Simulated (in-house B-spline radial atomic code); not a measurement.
RPA and G0W0 for Bk4+, [Rn] 5f7, highest spin, as one setting changes: the highest l of the empty states. Start: r2SCAN. A dash marks a level of low quasi-particle weight. Computed with an all-electron radial atomic-structure program (B-spline basis): all electrons, scalar-relativistic (spin-free one-electron X2C), finite nucleus, each spin shell either full or empty, empty states to the listed l with an (l + 1/2)⁻⁴ tail; G0W0 by contour deformation at full frequency.

Without the two-electron picture change, the correlation of inner shells comes somewhat too large for so heavy an element.

```csv
highest l of the empty states,RPA summed (Eh),RPA extrapolated (Eh),G0W0 level (eV)
5,-7.3519,-8.7713,5f up -57.35
6,-7.878,-8.7814,5f up -57.49
7,?,?,?
8,-8.3249,-8.7117,5f up -57.46
9,-8.4214,-8.682,5f up -57.44
10,?,?,?
11,-8.5194,-8.648,5f up -57.43
```

(1) What belongs in the row for 7?

(2) What belongs in the row for 10?

Results:

(1) RPA summed (Eh): -8.1619; RPA extrapolated (Eh): -8.7422; G0W0 level (eV): 5f up -57.45.

(2) RPA summed (Eh): -8.4811; RPA extrapolated (Eh): -8.6622; G0W0 level (eV): 5f up -57.44.

Timing: 7 timed runs behind this took 3.4 to 6.5 s of wall time each (median 4.9 s), on one thread (processor not recorded).
